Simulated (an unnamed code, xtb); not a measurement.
Molecule: AsH (charge 0, triplet). SMILES: [AsH]
Structure (B3LYP-D3(BJ)/def2-TZVP (unnamed code) minimum search):
```
As
H 1 1.5355
```
Charge 0, spin multiplicity 3.

Harmonic wavenumbers from GFN2-xTB (xtb, at its own minimum), cm⁻¹: 1874.

Question: Give the harmonic wavenumbers at B3LYP-D3(BJ)/def2-TZVP (unnamed code, finite differences of forces, unscaled).

Answer: 2139 cm⁻¹. Zero-point energy 3.1 kcal/mol.

Question: From these and the geometry, give the ideal-gas thermochemistry at 298.15 K and 1 atm (rigid rotor, harmonic oscillator).

Answer: Point group C∞v, rotational symmetry number 1. Rotational constants 215.5, 215.5 GHz. S(trans) 38.90, S(rot) 8.67, S(vib) 0.00, S(elec, spin only) 2.18, S 49.7 cal/(mol K). H(298) - H(0) 2.07 kcal/mol; G - E(el) -9.7 kcal/mol.
